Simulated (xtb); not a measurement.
Someone meant to run GFN2-xTB run with xtb on C$_{5}$H$_{15}$NSi (SMILES CN(C)[Si](C)(C)C), singlet, at a GFN2-xTB geometry.

Here is a job for xtb.
```
$ xtb mol.xyz --gfn 2 --json

# file mol.xyz
22

C      1.71185036    -1.03445375     1.02410857
N      1.12922745    -0.05576443     0.13877023
C      2.01881467     0.27415239    -0.94792001
Si    -0.58941697     0.11968601    -0.01232646
C     -1.43917511    -1.24895256    -1.05280543
C     -1.32501735     0.09523208     1.74444474
C     -0.92379892     1.80564883    -0.83309989
H      1.04073349    -1.22585586     1.85504434
H      1.91244050    -1.98300966     0.50959618
H      2.66026108    -0.65744338     1.41824843
H      2.23719875    -0.59854696    -1.57674586
H      1.57353050     1.04548775    -1.56779954
H      2.96644594     0.64783987    -0.54877267
H     -1.27541437    -2.23241381    -0.62001725
H     -2.51242855    -1.09851393    -1.12003853
H     -1.05011444    -1.27194755    -2.06740991
H     -0.74986589     0.70976158     2.42908742
H     -1.36597019    -0.90976445     2.15185176
H     -2.34016657     0.47779620     1.73381172
H     -1.96158196     2.09172370    -0.69832661
H     -0.73503580     1.77994433    -1.90145535
H     -0.30882891     2.58992704    -0.40426318

# file .CHRG
1
```

What the program printed (banner, timings and long lists left out):

```
   ID    Z sym.   atoms
    1    6 C      1, 3, 5-7
    2    7 N      2
    3   14 Si     4
    4    1 H      8-22

           -------------------------------------------------
          |                Calculation Setup                |
           -------------------------------------------------

           -------------------------------------------------
          |                 G F N 2 - x T B                 |
           -------------------------------------------------

          ...................................................
          :                      SETUP                      :
          :.................................................:
          :  # basis functions                  49          :
          :  # atomic orbitals                  48          :
          :  # shells                           30          :
          :  # electrons                        43          :
          :  max. iterations                   250          :
          :  Hamiltonian                  GFN2-xTB          :
          :  restarted?                      false          :
          :  GBSA solvation                  false          :
          :  PC potential                    false          :
          :  electronic temp.          300.0000000     K    :
          :  accuracy                    1.0000000          :
          :  -> integral cutoff          0.2500000E+02      :
          :  -> integral neglect         0.1000000E-07      :
          :  -> SCF convergence          0.1000000E-05 Eh   :
          :  -> wf. convergence          0.1000000E-03 e    :
          :  Broyden damping             0.4000000          :
          :  net charge                          1          :
          :  unpaired electrons                  0          :
          ...................................................

 iter      E             dE          RMSdq      gap      omega  full diag
   1    -22.6848948 -0.226849E+02  0.325E+00    6.59       0.0  T
   2    -22.7663665 -0.814718E-01  0.365E+00    5.98       1.0  T
   3    -22.8764070 -0.110040E+00  0.181E+00    6.35       1.0  T
   4    -22.7879468  0.884601E-01  0.223E+00    6.70       1.0  T
   5    -22.8631873 -0.752405E-01  0.100E+00    6.42       1.0  T
   6    -22.8801623 -0.169750E-01  0.483E-01    6.51       1.0  T
   7    -22.8804044 -0.242071E-03  0.333E-01    6.53       1.0  T
   8    -22.8810630 -0.658607E-03  0.199E-01    6.61       1.0  T
[...]
         :: total energy             -22.551373829709 Eh    ::
[...]
                             9 H    0.923
     2   7 N    3.454 --     1 C    1.072     3 C    1.072     4 Si   0.969
                             5 C    0.135
     3   6 C    3.958 --     2 N    1.072    12 H    0.979    13 H    0.942
                            11 H    0.923
     4  14 Si   3.652 --     2 N    0.969     7 C    0.889     6 C    0.889
                             5 C    0.753
     5   6 C    3.935 --    14 H    0.972    16 H    0.972    15 H    0.971
                             4 Si   0.753     2 N    0.135
     6   6 C    3.973 --    19 H    0.976    18 H    0.974    17 H    0.968
                             4 Si   0.889
     7   6 C    3.973 --    20 H    0.976    21 H    0.974    22 H    0.968
                             4 Si   0.889
     8   1 H    0.992 --     1 C    0.979
     9   1 H    0.985 --     1 C    0.923
    10   1 H    0.987 --     1 C    0.942
    11   1 H    0.985 --     3 C    0.923
    12   1 H    0.992 --     3 C    0.979
    13   1 H    0.987 --     3 C    0.942
    14   1 H    0.992 --     5 C    0.972
    15   1 H    0.990 --     5 C    0.971
    16   1 H    0.992 --     5 C    0.972
    17   1 H    0.993 --     6 C    0.968
    18   1 H    0.994 --     6 C    0.974
    19   1 H    0.994 --     6 C    0.976
    20   1 H    0.994 --     7 C    0.976
    21   1 H    0.994 --     7 C    0.974
    22   1 H    0.993 --     7 C    0.968
 ---------------------------------------------------------------------------

Topologies differ in total number of bonds
Writing topology from bond orders to xtbtopo.mol

molecular dipole:
                 x           y           z       tot (Debye)
 q only:        0.506      -0.437      -0.211
   full:        0.636      -0.595      -0.296       2.338
molecular quadrupole (traceless):
                xx          xy          yy          xz          yz          zz
 q only:        5.742      -1.327      -3.267       0.275      -1.257      -2.475
  q+dip:        5.743      -1.128      -2.979       0.540      -0.469      -2.764
   full:        6.260      -1.473      -3.329       0.379      -0.812      -2.931

           -------------------------------------------------
          | TOTAL ENERGY              -22.551373829709 Eh   |
          | GRADIENT NORM               0.054268059420 Eh/α |
          | HOMO-LUMO GAP               6.651346042818 eV   |
           -------------------------------------------------

normal termination of xtb
```

### Question
What went wrong, and how is it mended?

### Answer
A .CHRG file left from another job sets the charge, as no --chrg was typed. The run ends without an error, but with the wrong result: -22.55137 Eh against -23.00439 Eh for the correct input (284.3 kcal/mol). Signs: gap 6.65 eV in place of 5.99 eV; gradient norm 0.054 Eh/bohr in place of 0.000 Eh/bohr. Mend: delete the file or type --chrg.
```diff
-$ xtb mol.xyz --gfn 2 --json
+$ xtb mol.xyz --gfn 2 --chrg 0 --uhf 0 --json
-# file .CHRG
-1
-
```
